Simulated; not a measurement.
The numbers below are computed, except where a source is named.
Initial-state core-level shifts of the fermium ion Fm2+ when its valence configuration changes from [Rn] 5f12. Code: a radial shooting solver on a logarithmic mesh with Libxc functionals. Model: Dirac Kohn-Sham, PBE, spin-unpolarised, spherical densities, finite nucleus; open shells are shared between the two j in proportion to 2j + 1; Fermi nuclear charge, rms radius 5.89 fm (estimated from 0.836 A^(1/3) + 0.57 fm). Shifts are changes of the shell-averaged eigenvalues in eV (positive: less bound); the change of the density at the nucleus, which sets a Mossbauer isomer shift, is in e/bohr^3, on a base of 1.218e+07.

| valence | 1s | 2p | 3p | 4s | density at nucleus |
|---|---|---|---|---|---|
| 5f11 6d1 | -5.375 | -5.609 | -5.954 | -5.928 | +188 |
| 5f11 6d0.5 7p0.5 | -6.923 | -7.184 | -7.513 | -7.487 | +206 |
| 5f11 6d0.5 7s0.5 | -6.114 | -6.389 | -6.722 | -6.694 | +417 |
| 5f11 7p1 | -8.507 | -8.799 | -9.109 | -9.082 | +225 |
| 5f11.5 7p0.5 | -4.164 | -4.302 | -4.448 | -4.439 | +107 |
| 5f10 6d1.5 7s0.5 | -11.852 | -12.401 | -13.147 | -13.066 | +650 |
| 5f9.5 6d2 7s0.5 | -14.813 | -15.512 | -16.487 | -16.369 | +773 |
| 5f10 6d1 7p1 | -14.285 | -14.855 | -15.582 | -15.500 | +444 |
| 5f11.5 7s0.5 | -3.346 | -3.498 | -3.650 | -3.638 | +310 |

Cost: 10 timed runs behind this took 0.18 to 0.21 s of wall time each (median 0.2 s), on one thread (processor not recorded).
